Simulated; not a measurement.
Calculated with an electronic-structure code (gas phase, PBE0-D4/def2-TZVP geometries, no zero-point term in ΔE). CBS: MP2 limit from def2 TZ/QZ plus the TZ coupled-cluster correction, frozen cores. This one scheme is used for every species. DFT in def2-TZVPP. For Ti outer-core shells are correlated without core-valence functions, which leaves a few kJ/mol of doubt a bond. Scalar relativity is left out up to krypton. Each species was taken in one conformer, which may not be the lowest.

Reaction (formal hydrolysis of a Ti–F bond): `C[NH][Ti]([F])([NH]C)[NH]C` + H₂O → `C[NH][Ti]([OH])([NH]C)[NH]C` + H–F

```json
{"level": "PBE-QIDH", "ΔE (kcal/mol)": "14.1"}
{"level": "BHLYP", "ΔE (kcal/mol)": "15.4"}
```

**Question.** What does CCSD(T)/CBS give? (Best estimate.)

**Answer.** The program gave: +13.0 kcal/mol. The listed levels differ from it by 1.1, 2.4 kcal/mol.

Largest T1 diagnostic among the species: 0.022, so the coupled-cluster value is less sure than usual.

At CCSD(T), def2-SVP lies +2.0 kcal/mol from the extrapolated value and def2-TZVPP +0.3 kcal/mol. From r2SCAN to r2SCAN0 (25 % exact exchange), in def2-TZVPP and without D4, ΔE moves by −0.7 kcal/mol.

CCSD(T)/CBS has its own doubt, a few kJ/mol and more with outer-core shells, so smaller differences from it don't rank the levels.

Wall-clock times of runs on species here (2 to 21 atoms): PBE0-D4/def2-TZVP vibrational analysis (2 runs), 0.8 to 1.2 s each on 2 threads; CCSD(T)/def2-TZVPP single point (4 runs), 0.25 to 35 s each on 2 to 4 threads, plus one NVIDIA H100 GPU for 2 of the runs. The processor was AMD EPYC 7R13 (where recorded). Some hosts and some GPUs were shared, so the times are rough. The program was a development build.
